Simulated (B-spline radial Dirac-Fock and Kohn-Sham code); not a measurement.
Binding energies of Po²⁷⁺

System: polonium as Po²⁷⁺, configuration [Kr] 4d10 4f11; nuclear rms radius 5.5628 fm (A = 209).

These are calculated numbers from a radial atomic solver; the model is Dirac-Fock energy differences between relaxed states, corrected for Breit and QED terms. No correlation. Energies are counted from the vacuum level.

All terms are in eV, carry their sign (relaxation lowers the binding energy) and add up to the binding energy; ⟨r⟩ is the mean radius of the orbital in the initial state.

```
subshell  −ε (Koopmans)  relaxation    Breit  self-energy  vacuum polarisation  binding energy  ⟨r⟩ (bohr)
       K        94552.8      -80.45  -350.43      -238.46                52.56         93936.0       0.016
      L1        17877.7      -42.42   -41.79       -36.82                 7.71         17764.4       0.065
      L2        17187.9      -47.46   -68.99        -1.81                 0.62         17070.2       0.053
      L3        14726.6      -43.04   -39.41        -3.20                -0.24         14640.7       0.062
      M1         5008.5      -18.52    -8.24        -8.65                 1.78               ?       0.168
      M2         4698.6      -19.75   -13.82        -0.65                 0.16          4664.5       0.158
      M3         4136.9      -17.55    -7.44        -0.86                -0.07          4111.0       0.175
      M4         3637.7      -20.52    -6.27         0.54                -0.08          3611.4       0.152
      M5         3520.0      -19.75    -4.19         0.23                -0.07          3496.3       0.157
      N1         1772.8       -4.05    -2.11        -2.32                 0.48          1764.7       0.364
      N2         1635.7       -4.14    -3.44        -0.17                 0.04          1628.0       0.364
      N3         1488.1       -3.34    -1.75        -0.22                -0.02          1482.8       0.394
      N4         1264.7       -3.52    -1.29         0.12                -0.02          1260.0       0.391
      N5         1236.1       -3.26    -0.79         0.05                -0.02          1232.1       0.401
    N6,7          948.1       -3.68    -0.12         0.08                -0.01           944.3       0.392
```

Question: Which binding energy belongs in the row of M1?

Answer: 4974.8 eV, the sum of the terms in that row (to rounding).

For the deepest level, K (1s), the Breit terms make up -0.373 % of the binding energy, QED -0.198 % and orbital relaxation -0.086 %.

Spin-orbit splittings: 2p 2429.5 eV, 3p 553.6 eV, 3d 115.1 eV, 4p 145.3 eV, 4d 27.89 eV.

Going to the tabulated ground configuration of the next ion removes an electron from N6,7 (4f), computed at 944.3 eV. NIST lists 930 ± 50 eV as the ionisation energy of this species (theoretical), -14.34 eV from the computed value, within the stated uncertainty.
